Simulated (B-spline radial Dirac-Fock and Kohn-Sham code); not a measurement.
# Bk²⁶⁺: eigenvalues, ΔSCF and the reference

System: the Bk²⁶⁺ ion in the configuration [Xe] 4f14 5d3.

The density-functional columns are spherical, spin-unpolarised Dirac-Kohn-Sham results without Breit or QED terms: −ε is minus the orbital energy of the initial state and ΔSCF the difference of two total energies. The reference in the last column comes from ΔSCF Dirac-Fock with Breit, self-energy and vacuum polarisation, finite nucleus, configuration average. All numbers are from a B-spline atomic structure program, in eV; a selection of levels is shown. For the 1s level of heavy atoms much of the gap between ΔSCF and the reference is the Breit and QED part, -888.7 eV here; for other levels the error of the functional can be larger.

| level | LDA −ε | LDA ΔSCF | Dirac-Fock |
| --- | --- | --- | --- |
| 1s | 132291.5 | 133148.1 | 132256.9 |
| 2s | 25774.5 | 25951.9 | 25972.8 |
| 2p1/2 | 24963.2 | 25193.6 | 25077.5 |
| 2p3/2 | 19971.7 | 20147.1 | 20140.8 |
| 3s | 7115.7 | 7178.2 | 7250.7 |
| 3p1/2 | 6737.5 | 6804.8 | 6845.2 |
| 3p3/2 | 5569.6 | 5627.8 | 5680.4 |
| 3d3/2 | 4967.8 | 5036.1 | 5052.6 |
| 3d5/2 | 4737.9 | 4803.2 | 4826.3 |
| 4s | 2348.1 | 2381.3 | 2431.6 |
| 4p1/2 | 2173.2 | 2206.7 | 2244.9 |
| 4p3/2 | 1856.7 | 1887.4 | 1927.0 |
| 4d3/2 | 1577.9 | 1608.9 | 1631.6 |
| 4d5/2 | 1520.3 | 1550.6 | 1573.9 |
| 4f5/2 | 1153.5 | 1185.3 | 1186.1 |
| 4f7/2 | 1137.5 | 1169.0 | 1170.7 |
| 5s | 1001.9 | 1021.3 | 1029.7 |
| 5p1/2 | 927.5 | 946.6 | 945.6 |
| 5p3/2 | 834.6 | 852.1 | 853.4 |
| 5d | 709.8 | 726.3 | 724.0 |

Values without a named source are computed, but for edge energies of neutral atoms, which are taken from tables.
